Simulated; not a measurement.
Problem. Db, configuration [Rn] 5f14 6d4 7s1 (not the ground configuration). Method: scalar-relativistic Kohn-Sham, PBE, spin-polarised, spherical densities, point nucleus; open shells are filled with parallel spins first (spin-orbit coupling, left out, can overturn this in heavy ions); computed with a radial shooting solver on a logarithmic mesh with Libxc functionals. Some entries of the table are withheld. Estimate them.

| orbital | occ. | eigenvalue (hartree) | <1/r> (bohr^-1) | <r^2> (bohr^2) |
|---|---|---|---|---|
| 1s up | 1 | -5967.191 | 162.0 | 0.0001741 |
| 1s down | 1 | -5967.191 | 162.0 | 0.0001741 |
| 2s up | 1 | -1177.653 | 38.15 | 0.002557 |
| 2s down | 1 | -1177.651 | 38.15 | 0.002557 |
| 2p up | 3 | -918.6349 | 28.72 | 0.002515 |
| 2p down | 3 | -918.6329 | 28.72 | 0.002515 |
| 3s up | 1 | -309.3888 | 13.77 | 0.01651 |
| 3s down | 1 | -309.3883 | 13.77 | 0.01651 |
| 3p up | 3 | -239.6538 | 11.20 | 0.01901 |
| 3p down | 3 | -239.6533 | 11.20 | 0.01901 |
| 3d up | 5 | -192.2340 | 10.19 | 0.01607 |
| 3d down | 5 | -192.2327 | 10.19 | 0.01607 |
| 4s up | 1 | -84.80558 | 6.024 | 0.07432 |
| 4s down | 1 | -84.80388 | 6.024 | 0.07432 |
| 4p up | 3 | -62.21862 | 5.038 | 0.09125 |
| 4p down | 3 | -62.21703 | 5.038 | 0.09125 |
| 4d up | 5 | -44.14442 | 4.531 | 0.09843 |
| 4d down | 5 | -44.14251 | 4.531 | 0.09843 |
| 4f up | 7 | -26.47048 | 4.186 | 0.09106 |
| 4f down | 7 | -26.46877 | 4.186 | 0.09106 |
| 5s up | 1 | -20.29303 | 2.815 | 0.2957 |
| 5s down | 1 | -20.28913 | 2.815 | 0.2957 |
| 5p up | 3 | -12.95274 | 2.345 | 0.3900 |
| 5p down | 3 | -12.94959 | 2.345 | 0.3900 |
| 5d up | 5 | -6.60372 | 1.982 | 0.5166 |
| 5d down | 5 | -6.60058 | 1.982 | 0.5161 |
| 6s up | 1 | -3.05643 | 1.209 | (1) |
| 6s down | 1 | -3.03249 | 1.216 | (2) |
| 6p up | 3 | (3) | 0.9093 | 2.297 |
| 6p down | 3 | (4) | 0.9225 | 2.236 |
| 5f up | 7 | -0.81274 | 1.459 | 0.9826 |
| 5f down | 7 | -0.79937 | 1.469 | 0.9581 |
| 7s up | 1 | -0.25144 | 0.4053 | 10.87 |
| 6d up | 4 | -0.11467 | 0.5023 | 8.248 |

Solution. 
(1) 6s up <r^2> (bohr^2): 1.378
(2) 6s down <r^2> (bohr^2): 1.362
(3) 6p up eigenvalue (hartree): -1.32872
(4) 6p down eigenvalue (hartree): -1.27467

Time and hardware: the run behind this needed 0.33 s of wall time on one thread (processor not recorded).
